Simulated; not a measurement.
Results of a calculation; reference values are marked as such.
Ra9+, configuration [Xe] 4f14 5d(3/2: 4, 5/2: 5) 6s2 (not the ground configuration). Level of theory: Dirac Kohn-Sham, relativistic LDA (MacDonald-Vosko exchange, VWN5 correlation), spin-unpolarised, spherical densities, finite nucleus; Fermi nuclear charge, rms radius 5.7211 fm (a radial shooting solver on a logarithmic mesh with Libxc functionals).

Spin-orbit splittings of the eigenvalues, e(l+1/2) - e(l-1/2), with zeta = 2 splitting/(2l+1) and mean radii in bohr:

shell,occ.,splitting (eV),zeta (eV),<r> j=l-1/2,<r> j=l+1/2
2p,6,3029,2019,0.04944,0.05907
3p,6,690.4,460.3,0.1485,0.1659
3d,10,144.1,57.66,0.1434,0.1486
4p,6,176.3,117.5,0.3438,0.3794
4d,10,32.98,13.19,0.3781,0.3891
4f,14,8.255,2.358,0.3842,0.3898
5p,6,39.95,26.63,0.7623,0.8391
5d,9,6.015,2.406,0.9459,0.9718

Cost: the run behind this took 0.2 s of wall time on one thread (processor not recorded).
